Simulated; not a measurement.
**Nudged elastic band run: CH3NSSi**

input.yaml

```yaml
crystal:
  periodic: [false, false, false]
  atoms:
    - { symbol: S, position_ang: [-0.882103, 1.122845, -1.72407] }
    - { symbol: C, position_ang: [-0.27983, 0.211231, -0.367887] }
    - { symbol: "N", position_ang: [-0.831742, -0.568717, 0.505292] }
    - { symbol: Si, position_ang: [0.974697, -0.411461, 0.778641] }
    - { symbol: H, position_ang: [-2.192378, 0.740242, -1.588803] }
    - { symbol: H, position_ang: [1.431869, 0.407281, 1.938536] }
    - { symbol: H, position_ang: [1.840687, -1.569422, 0.41249] }
basis:
  gaussian: { orbitals: def2-SVPD }
hamiltonian:
  xc: pbe
neb:
  order_check: false
  images: 9
  f_tol: 0.05
  max_iterations: 60
  final_atoms:
    - { symbol: S, position_ang: [-1.16719035, 1.4877501, -1.01083082] }
    - { symbol: C, position_ang: [-0.07647905, 0.88006084, 0.26120828] }
    - { symbol: "N", position_ang: [0.26135937, -0.32215904, 0.45352526] }
    - { symbol: Si, position_ang: [0.44702424, -1.95078272, 0.90249446] }
    - { symbol: H, position_ang: [-1.41947698, 0.26710476, -1.56560346] }
    - { symbol: H, position_ang: [0.30526944, 1.7156729, 0.88405296] }
    - { symbol: H, position_ang: [1.71069333, -2.14564783, 0.02935232] }
  initial_path:
    images:
      - { positions_ang: [[-0.882103, 1.122845, -1.72407], [-0.27983, 0.211231, -0.367887], [-0.831742, -0.568717, 0.505292], [0.974697, -0.411461, 0.778641], [-2.192378, 0.740242, -1.588803], [1.431869, 0.407281, 1.938536], [1.840687, -1.569422, 0.41249]] }
      - { positions_ang: [[-0.83280406, 1.1382601, -1.63427999], [-0.25247671, 0.20219138, -0.32383906], [-0.81329351, -0.60600768, 0.50166795], [1.0183074, -0.42134535, 0.78951855], [-2.14311557, 0.75185688, -1.53225952], [1.25331563, 0.47416533, 1.72915938], [1.83126682, -1.60712166, 0.42423169]] }
      - { positions_ang: [[-0.78350513, 1.1536752, -1.54448997], [-0.22512341, 0.19315177, -0.27979113], [-0.79484502, -0.64329836, 0.4980439], [1.0619178, -0.4312297, 0.8003961], [-2.09385314, 0.76347176, -1.47571605], [1.07476227, 0.54104966, 1.51978276], [1.82184665, -1.64482133, 0.43597338]] }
      - { positions_ang: [[-0.73420619, 1.16909031, -1.45469996], [-0.19777012, 0.18411215, -0.23574319], [-0.77639653, -0.68058904, 0.49441985], [1.10552819, -0.44111406, 0.81127366], [-2.04459072, 0.77508664, -1.41917257], [0.8962089, 0.607934, 1.31040613], [1.81242647, -1.68252099, 0.44771508]] }
      - { positions_ang: [[-0.68490725, 1.18450541, -1.36490995], [-0.17041683, 0.17507253, -0.19169525], [-0.75794804, -0.71787973, 0.49079581], [1.14913859, -0.45099841, 0.82215121], [-1.99532829, 0.78670152, -1.36262909], [0.71765553, 0.67481833, 1.10102951], [1.80300629, -1.72022066, 0.45945677]] }
      - { positions_ang: [[-0.63560832, 1.19992051, -1.27511994], [-0.14306354, 0.16603292, -0.14764731], [-0.73949956, -0.75517041, 0.48717176], [1.19274899, -0.46088276, 0.83302876], [-1.94606586, 0.7983164, -1.30608561], [0.53910216, 0.74170266, 0.89165289], [1.79358611, -1.75792032, 0.47119846]] }
      - { positions_ang: [[-0.74192472, 1.25748643, -1.22226211], [-0.12974664, 0.3088385, -0.0658762], [-0.53932777, -0.66856813, 0.48044246], [1.04360404, -0.75886275, 0.8469219], [-1.84074808, 0.69207407, -1.35798918], [0.49233562, 0.93649671, 0.8901329], [1.77700756, -1.83546582, 0.38282923]] }
      - { positions_ang: [[-0.84824113, 1.31505234, -1.16940429], [-0.11642974, 0.45164409, 0.01589492], [-0.33915599, -0.58196586, 0.47371316], [0.89445909, -1.05684275, 0.86081504], [-1.73543031, 0.58583174, -1.40989275], [0.44556907, 1.13129076, 0.88861292], [1.760429, -1.91301132, 0.29446]] }
      - { positions_ang: [[-0.95455754, 1.37261826, -1.11654647], [-0.10311284, 0.59444967, 0.09766604], [-0.1389842, -0.49536359, 0.46698386], [0.74531414, -1.35482274, 0.87470818], [-1.63011253, 0.47958941, -1.46179632], [0.39880253, 1.32608481, 0.88709293], [1.74385044, -1.99055683, 0.20609077]] }
      - { positions_ang: [[-1.06087394, 1.43018418, -1.06368865], [-0.08979595, 0.73725526, 0.17943716], [0.06118758, -0.40876131, 0.46025456], [0.59616919, -1.65280273, 0.88860132], [-1.52479475, 0.37334709, -1.51369989], [0.35203598, 1.52087885, 0.88557295], [1.72727189, -2.06810233, 0.11772155]] }
      - { positions_ang: [[-1.16719035, 1.4877501, -1.01083082], [-0.07647905, 0.88006084, 0.26120828], [0.26135937, -0.32215904, 0.45352526], [0.44702424, -1.95078272, 0.90249446], [-1.41947698, 0.26710476, -1.56560346], [0.30526944, 1.7156729, 0.88405296], [1.71069333, -2.14564783, 0.02935232]] }
```

Launched with:

```bash
$ dft run input.yaml --threads 2 --pin off --max-ram 3072MiB --backend cpu --events-out ev --progress --plain --runs-dir out
```

Output, in part (warnings, iteration lines, the closing report on the highest movable image, with atoms numbered from 0):

```
NEB end point (image 0): max|allowed force component| = 1.707e-2 eV/Å (the criterion of neb.relax_end_points is 1.000e-2)
NEB end point (image 10): max|allowed force component| = 1.580e-2 eV/Å (the criterion of neb.relax_end_points is 1.000e-2)
NEB iter   1: max|band force component| = 2.310e1 eV/Å  barrier→ = 8.5374 eV  barrier← = 8.9152 eV  Δτ_max = 0.1945 Å  (379 SCF iters)
NEB iter   2: max|band force component| = 8.718e0 eV/Å  barrier→ = 2.9287 eV  barrier← = 3.3064 eV  Δτ_max = 0.1873 Å  (329 SCF iters)
NEB iter   3: max|band force component| = 4.667e0 eV/Å  barrier→ = 2.1149 eV  barrier← = 2.4926 eV  Δτ_max = 0.2000 Å  (321 SCF iters)
NEB iter   4: max|band force component| = 2.373e0 eV/Å  barrier→ = 1.5038 eV  barrier← = 1.8815 eV  Δτ_max = 0.1987 Å  (323 SCF iters)
NEB iter   5: max|band force component| = 3.033e0 eV/Å  barrier→ = 1.3144 eV  barrier← = 1.6921 eV  Δτ_max = 0.1006 Å  (322 SCF iters)
NEB iter   6: max|band force component| = 2.262e0 eV/Å  barrier→ = 1.2352 eV  barrier← = 1.6129 eV  Δτ_max = 0.1005 Å  (315 SCF iters)
NEB iter   7: max|band force component| = 1.190e0 eV/Å  barrier→ = 1.1451 eV  barrier← = 1.5228 eV  Δτ_max = 0.0999 Å  (305 SCF iters)
NEB iter   8: max|band force component| = 5.660e-1 eV/Å  barrier→ = 1.1073 eV  barrier← = 1.4850 eV  Δτ_max = 0.1938 Å  (305 SCF iters)
NEB iter   9: max|band force component| = 5.013e-1 eV/Å  barrier→ = 1.1063 eV  barrier← = 1.4840 eV  CI = image 4  Δτ_max = 0.2000 Å  (305 SCF iters)
NEB iter  10: max|band force component| = 5.531e-1 eV/Å  barrier→ = 1.1899 eV  barrier← = 1.5677 eV  CI = image 4  Δτ_max = 0.1004 Å  (298 SCF iters)
NEB iter  11: max|band force component| = 2.898e-1 eV/Å  barrier→ = 1.1634 eV  barrier← = 1.5411 eV  CI = image 4  Δτ_max = 0.1954 Å  (292 SCF iters)
NEB iter  12: max|band force component| = 1.357e0 eV/Å  barrier→ = 1.1541 eV  barrier← = 1.5318 eV  CI = image 4  Δτ_max = 0.0997 Å  (300 SCF iters)
NEB iter  13: max|band force component| = 7.785e-1 eV/Å  barrier→ = 1.1522 eV  barrier← = 1.5299 eV  CI = image 4  Δτ_max = 0.1954 Å  (287 SCF iters)
NEB iter  14: max|band force component| = 1.156e0 eV/Å  barrier→ = 1.1494 eV  barrier← = 1.5271 eV  CI = image 4  Δτ_max = 0.1000 Å  (293 SCF iters)
NEB iter  15: max|band force component| = 5.264e-1 eV/Å  barrier→ = 1.1491 eV  barrier← = 1.5268 eV  CI = image 4  Δτ_max = 0.1914 Å  (292 SCF iters)
NEB iter  16: max|band force component| = 8.095e-1 eV/Å  barrier→ = 1.1489 eV  barrier← = 1.5266 eV  CI = image 4  Δτ_max = 0.0512 Å  (292 SCF iters)
NEB iter  17: max|band force component| = 1.112e-1 eV/Å  barrier→ = 1.1488 eV  barrier← = 1.5265 eV  CI = image 4  Δτ_max = 0.0100 Å  (286 SCF iters)
NEB iter  18: max|band force component| = 2.850e-2 eV/Å  barrier→ = 1.1488 eV  barrier← = 1.5265 eV  CI = image 4  Δτ_max = 0.0000 Å  (544 SCF iters)
Total energy: -21266.92651200 eV, -781.5451340753 hartree
Atom 0 at    -0.697007     1.305569    -1.243786 Å, force     0.001796    -0.000286     0.000905 eV/Å
Atom 1 at    -0.373120     0.167907     0.011323 Å, force    -0.004750     0.000131    -0.000871 eV/Å
Atom 2 at    -0.781009    -0.841723     0.589122 Å, force     0.001679     0.000527    -0.001919 eV/Å
Atom 3 at     1.035883    -0.738854     1.350406 Å, force     0.000240    -0.004273     0.001832 eV/Å
Atom 4 at    -1.863292     0.716225    -1.660768 Å, force    -0.000378    -0.001006     0.000901 eV/Å
Atom 5 at     0.975810     0.748490     0.731321 Å, force     0.001470     0.006316    -0.001018 eV/Å
Atom 6 at     1.763937    -1.425615     0.176580 Å, force    -0.000058    -0.001408     0.000170 eV/Å
Dipole moment:    -0.128617     0.288736    -0.355990 e Å
```

The forces met the threshold. A vibrational analysis at the climbing image gives one clearly imaginary mode, 591i cm⁻¹: a first-order saddle point. The orbitals stay closed-shell, which can raise the energy where a bond breaks towards radicals; this wasn't checked here.

Final band (atoms are numbered from 1 in the order of the input):

| image | path coordinate (Å) | energy (eV) | C2–Si4 (Å) | Si4–H6 (Å) | C2–H6 (Å) |
| --- | --- | --- | --- | --- | --- |
| 0 | 0.00 | 0.00 | 1.81 | 1.49 | 2.88 |
| 1 | 0.49 | 0.17 | 1.80 | 1.48 | 2.70 |
| 2 | 0.97 | 0.62 | 1.86 | 1.49 | 2.42 |
| 3 | 1.46 | 0.99 | 2.05 | 1.52 | 2.09 |
| 4 | 1.95 | 1.15 | 2.14 | 1.61 | 1.64 |
| 5 | 2.44 | 0.90 | 2.20 | 1.95 | 1.21 |
| 6 | 2.93 | 0.63 | 2.45 | 2.46 | 1.13 |
| 7 | 3.42 | 0.18 | 2.71 | 2.92 | 1.11 |
| 8 | 3.91 | -0.14 | 2.87 | 3.28 | 1.11 |
| 9 | 4.40 | -0.32 | 2.94 | 3.52 | 1.11 |
| 10 | 4.89 | -0.38 | 2.95 | 3.67 | 1.11 |

The run took 3.5 min on 2 threads of Intel(R) Xeon(R) Platinum 8488C (Sapphire Rapids), on a shared host, peak memory 0.17 GiB.
